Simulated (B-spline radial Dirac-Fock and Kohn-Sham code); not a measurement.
# Total and shell-resolved photoionisation of Rn⁶⁺

System: radon as Rn⁶⁺, [Xe] 4f14 5d10 6s2.

Input of the calculation (task.json; shells as n, l, electrons):

```json
{"items": [{
  "Z": 86,
  "q": 6,
  "cfg": [[1, 0, 2], [2, 0, 2], [2, 1, 6], [3, 0, 2], [3, 1, 6], [3, 2, 10], [4, 0, 2], [4, 1, 6], [4, 2, 10], [4, 3, 14], [5, 0, 2], [5, 1, 6], [5, 2, 10], [6, 0, 2]],
  "A": 222,
  "rrms": 5.6915,
  "do": ["binding", "quiet", "photo"],
  "hv": [31.3, 48.3, 52.7, 62.3, 77.7, 216.0, 463.0, 749.0, 3260.0, 4280.0, 5320.0, 9090.0, 26800.0, 29900.0, 34200.0, 47500.0, 50100.0, 54300.0, 74500.0, 78000.0, 83600.0, 85700.0, 129000.0, 133000.0]
}]}
```

Launch: `python xray_run.py task.json out`

Method: the independent-particle Dirac-Slater model, thresholds from Dirac-Fock. Computed with an atomic code on a B-spline grid.

Computed thresholds (eV): K 98474.0, L1 18136.5, L2 17411.6, L3 14692.7, M1 4564.1, M2 4238.7, M3 3617.7, M4 3095.7, M5 2967.7, N1 1179.2, N2 1035.3, N3 878.0, N4 645.6, N5 616.3, N6 310.5, N7 303.7, O1 295.2, O2 240.9, O3 208.2, O4 127.1, O5 122.6, P1 88.23.

```
photon energy (eV)  total (b)  K (%)  L (%)  M (%)  N (%)  O (%)  P (%)
               216     518900      –      –      –      –   94.4    5.6
               463  4.822e+06      –      –      –   92.1    7.7    0.2
               749  3.209e+06      –      –      –   92.2    7.6    0.2
              3260     664300      –      –   72.2   24.2    3.5    0.1
              4280     418300      –      –   76.6   20.1    3.2    0.1
              5320     257500      –      –   77.5   19.2    3.2    0.1
              9090      67250      –      –   77.1   19.2    3.6    0.1
             26800      16120      –   75.3   18.8    4.8    1.0    0.1
             29900      12100      –   75.5   18.7    4.8    1.0    0.1
             34200       8484      –   75.6   18.6    4.7    1.0    0.1
             47500       3526      –   75.8   18.4    4.7    1.0    0.1
             50100       3055      –   75.9   18.3    4.7    1.0    0.1
             54300       2458      –   75.9   18.3    4.7    1.0    0.1
             74500       1041      –   76.0   18.2    4.7    1.0    0.1
             78000      918.0      –   76.0   18.2    4.7    1.0    0.1
             83600      759.6      –   76.0   18.2    4.7    1.0    0.1
             85700      709.8      –   76.0   18.2    4.7    1.0    0.1
            129000       1088   78.7   16.2    3.9    1.0    0.2    0.0
            133000       1005   78.8   16.1    3.8    1.0    0.2    0.0
```

Problem. With what power of the photon energy does the total fall between 129000 and 133000 eV?

Solution. As E^-2.60. The non-relativistic Born limit for an s electron far above threshold is E^-3.5; near threshold and at relativistic energies the fall is slower.

Run: 5.2 s of CPU time on 1 thread of Intel(R) Xeon(R) 6975P-C (shared host), peak memory 0.42 GiB.
